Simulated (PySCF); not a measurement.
Values are calculated unless marked as measured or tabulated.
## GeHF2

The system: GeHF2, a small molecule (built as: Ge site whose three back bonds go to F, F, H); neutral, doublet. The structure was relaxed in the gas phase by PBE0-D3(BJ)/def2-SVP. No frequency run checks that it is a minimum.

SMILES: [F][GeH][F]

```tsv
atom	x (Å)	y (Å)	z (Å)
Ge1	0.491	-0.016	0.078
F2	-0.070	1.150	-1.082
F3	-0.509	0.266	1.471
H4	0.116	-1.430	-0.478
```

EPR values by unrestricted B3LYP, IGLO-III on F, def2-TZVP-core on Ge, pcH-1 on H (-core: s and p functions uncontracted, three tight s functions added).

Problem. Predict g and the largest hyperfine couplings. Where does the spin sit?

Solution. g = 1.9911, 1.9989, 2.0025. The spin sits on Ge1 (70 %, bonded to 2 F + 1 H) by Mulliken populations.
| atom | isotope | isotropic (MHz) | dipolar, principal values (MHz) |
| --- | --- | --- | --- |
| F3 | 19F | 172.7 | -165.5, -150.2, 315.7 |
| F2 | 19F | 172.1 | -165.4, -150.0, 315.4 |
| Ge1 | 73Ge | -397.2 | -51.6, 24.7, 26.9 |
| H4 | 1H | 397.1 | -3.3, -1.0, 4.3 |

Problem. How do the isotropic couplings move with BHandHLYP?

Solution. F3 172.7 to 203.2 MHz, F2 172.1 to 202.6 MHz, Ge1 -397.2 to -416.8 MHz, H4 397.1 to 390.4 MHz.

Hyperfine couplings lack scalar relativity, which matters from Cu on.

Of two timed runs behind this (inputs of 4 atoms), the shorter took 33 s of wall time and the longer 34 s, on one thread of Arm Neoverse V1. The hosts were shared with other jobs.
